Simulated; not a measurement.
Reactions of C₂H₆AlCl, SMILES `[CH3][Al]([CH3])[Cl]`.

Calculated with an electronic-structure code (gas phase, PBE0-D4/def2-TZVP geometries, no zero-point term in ΔE). CBS: MP2 limit from def2 TZ/QZ plus the TZ coupled-cluster correction, frozen cores. This one scheme is used for every species. Double bonds are as drawn, so ΔE can hold a change between cis and trans. DFT in def2-TZVPP. B3LYP here is the variant with VWN-RPA as its local correlation; programs differ in this. For Ga, Se outer-core shells are correlated without core-valence functions, which leaves a few kJ/mol of doubt a bond. Scalar relativity is left out up to krypton. One conformer a species, not always the lowest.

| reaction | ωB97M-V (kJ/mol) | B3LYP-D4 (kJ/mol) | HF/CBS(def2) (kJ/mol) | r2SCAN-D4 (kJ/mol) |
| --- | --- | --- | --- | --- |
| `[CH3][Al]([CH3])[Cl]` + `O/C(F)=N/[SiH3]` → `[CH3][Al]([SiH3])[Cl]` + `C/N=C(/O)F` | 126 | 117 | 128 | 119 |
| `[CH3][Al]([CH3])[Cl]` + `F[SiH](S)S` → `CS[SiH](F)S` + `[CH3][AlH][Cl]` | 58 | 54 | 53 | 59 |
| `[CH3][Al]([CH3])[Cl]` + `BO` → `[CH3][Al]([Cl])[BH]O` + CH₄ | 38 | 32 | 37 | 35 |
| `[CH3][Al]([CH3])[Cl]` + `CB(N)S` → `CSB(C)N` + `[CH3][AlH][Cl]` | 61 | 59 | 57 | 62 |
| `[CH3][Al]([CH3])[Cl]` + `OB(O)O` → `[CH3][Al]([CH3])[O]B(O)O` + HCl | 27 | 23 | 29 | 29 |
| `[CH3][Al]([CH3])[Cl]` + `OB(O)SC(F)(F)F` → `[CH3][Al]([CH3])[S]B(O)O` + `FC(F)(F)Cl` | 76 | 76 | 86 | 71 |
| `[CH3][Al]([CH3])[Cl]` + `BO[SiH2]SC` → `C[S][Al]([CH3])[Cl]` + `BO[SiH2]C` | -49 | -51 | -57 | -51 |
| `[CH3][Al]([CH3])[Cl]` + `O=C/C=C\O` → `[CH3][Al-]1([Cl])[O]C=CC=[O+]1` + CH₄ | -267 | -273 | -301 | -270 |
| `[CH3][Al]([CH3])[Cl]` + `OBS` → `COBS` + `[CH3][AlH][Cl]` | 97 | 92 | 79 | 100 |
| `[CH3][Al]([CH3])[Cl]` + `[F][GaH][SeH]` → `C[Se][GaH][F]` + `[CH3][AlH][Cl]` | 56 | 51 | 52 | 56 |

Give the CCSD(T)/CBS values in the same order. (An estimate is asked.)

The calculation gave: 119, 57, 34, 60, 26, 73, -52, -269, 99, 53 kJ/mol.

Largest T1 diagnostic: 0.018, for `O=C/C=C\O`.

Wall-clock times of runs on species here (2 to 15 atoms): PBE0-D4/def2-TZVPP single point (27 runs), 0.2 to 7.5 s each on 2 to 4 threads, plus one NVIDIA H100 GPU for 4 of the runs; PBE0-D4/def2-TZVP vibrational analysis (20 runs), 1.5 s to 3.2 min each on 2 to 4 threads, plus one NVIDIA H100 GPU for one of the runs. They ran on various AMD EPYC and Arm Neoverse processors (where recorded). Some hosts and some GPUs were shared, and the program was a development build.
